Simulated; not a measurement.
Z-matrix (Å, degrees):
```
Ge
Cl 1 2.162
C 1 1.956 2 104.8
O 1 1.762 2 108.6 3 120.1
H 1 1.526 2 110.1 3 -123.9
Cl 3 1.776 1 109.8 2 -175.3
H 3 1.089 1 110.6 2 64.9
H 3 1.089 1 110.3 2 -55.7
H 4 0.961 1 113.5 2 -51.4
```

Charge 0, multiplicity 1.

(1) List the PBE0/def2-TZVPP orbital energies in eV. (Best estimate.)

Answers

(1) Computed: Occupied: -10861.31, -2767.74, -2767.36, -1359.48, -1209.32, -1209.29, -1209.28, -523.04, -280.22, -259.54, -259.19, -197.90, -197.66, -197.65, -197.48, -197.34, -197.33, -172.29, -122.15, -122.05, -122.01, -35.08, -34.98, -34.90, -34.84, -34.83, -28.01, -24.32, -22.91, -19.28, -16.02, -13.48, -13.23, -12.48, -11.40, -11.10, -10.31, -9.67, -9.29, -9.14, -8.90, -8.25. Lowest empty: -0.18, 0.28, 0.76, 0.96, 1.61, 2.27, 2.73, 2.90.
